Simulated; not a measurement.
Values are calculated unless marked as measured or tabulated.
Te, 52 electrons, occupied as [Kr] 4d10 5s1.5 5p4.5 (fractional occupations, a model configuration). Level of theory: Dirac Kohn-Sham, PBE, spin-unpolarised, spherical densities, finite nucleus; open shells fill j = l - 1/2 first; Fermi nuclear charge, rms radius 4.7423 fm (a radial shooting solver on a logarithmic mesh with Libxc functionals).

Normalised radial functions P(r) = r R(r) (large component), r in bohr:

r           4p1/2    4p3/2    4d3/2
0.002673   0.0109   0.0052   0.0001
0.004118   0.0204   0.0118   0.0002
0.006394   0.0393   0.0263   0.0006
0.009849   0.0752   0.0561   0.0018
0.01529    0.1418   0.1152   0.0058
0.02356    0.2483   0.2154   0.0176
0.03658    0.3881   0.3566   0.0510
0.05634    0.4771   0.4651   0.1317
0.08678    0.3392   0.3689   0.2915
0.1347    -0.1713  -0.1043   0.5111
0.2075    -0.6898  -0.6522   0.5881
0.3223    -0.3672  -0.4301   0.1960
0.4964     0.7754   0.6764  -0.6062
0.7708     1.2743   1.2643  -1.1109
1.187      0.6707   0.7179  -0.8394
1.829      0.1343   0.1572  -0.3257
2.839      0.0077   0.0103  -0.0581
4.374      0.0001   0.0001  -0.0038
6.791      0.0000   0.0000  -0.0001

4p1/2: eigenvalue -121.62 eV, 2 radial nodes at r = 0.119, 0.375 bohr, <r> = 0.802 bohr, 90 % of the charge inside 1.17 bohr. 4p3/2: eigenvalue -111.90 eV, 2 radial nodes at r = 0.125, 0.388 bohr, <r> = 0.830 bohr, 90 % of the charge inside 1.22 bohr. 4d3/2: eigenvalue -43.030 eV, 1 radial node at r = 0.362 bohr, <r> = 0.964 bohr, 90 % of the charge inside 1.48 bohr.

Timing: the calculation behind this needed 0.16 s of wall time on one thread (processor not recorded).
